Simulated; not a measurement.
Start from `CBS[SiH2]C` and change one atom or group to get `CBSCN`.

PBE0-D4/def2-TZVP geometries, multiplicity 1. Each molecule was computed in one conformer, which needn't be the lowest.

| property | `CBS[SiH2]C` |
| --- | --- |
| HOMO energy (ωB97M-V/def2-TZVPP) / eV | -9.95 |
| size of the dipole moment (B3LYP/def2-TZVPP) / D | 1.22 |
| size of the dipole moment (PBE/def2-TZVPP) / D | 1.19 |
| HOMO energy (PBE0/def2-TZVPP) / eV | -7.80 |
| HOMO energy (PBE/def2-TZVPP) / eV | -6.68 |
| LUMO energy (PBE0/def2-TZVPP) / eV | -0.94 |

Problem. Give the same properties after the change, and the shifts. (Best estimate.)

Solution. The calculation gave: 
```csv
property,`CBSCN`,shift
HOMO energy (ωB97M-V/def2-TZVPP) / eV,-9.27,0.68
size of the dipole moment (B3LYP/def2-TZVPP) / D,0.61,-0.61
size of the dipole moment (PBE/def2-TZVPP) / D,0.65,-0.54
HOMO energy (PBE0/def2-TZVPP) / eV,-7.04,0.76
HOMO energy (PBE/def2-TZVPP) / eV,-5.73,0.95
LUMO energy (PBE0/def2-TZVPP) / eV,-0.71,0.23
```

With PBE0 the HOMO rises by 0.76 eV and the LUMO rises by 0.23 eV, so the gap narrows by about 0.53 eV. PBE moves the HOMO by 0.95 eV and ωB97M-V by 0.68 eV. Dipoles are sizes alone; their direction can turn.

B3LYP here is the variant with VWN-RPA as its local correlation; programs differ in this.

Positive LUMOs are unbound, so they and the gaps depend on the basis.

Wall times of runs on species here (13 to 14 atoms): PBE0-D4/def2-TZVPP single point (2 runs), 2.5 to 3.8 s each; wB97M-V/def2-TZVPP single point (2 runs), 9.5 to 14 s each; B97M-V/def2-TZVPP single point, 15 s; PBE0-D4/def2-TZVP relaxation (2 runs), 25 to 41 s each; PBE0-D4/def2-TZVP vibrational analysis, 4.5 min. They ran on 4 threads of Arm Neoverse V2 (where recorded). Some hosts were shared, so the times are rough. The program was a development build.
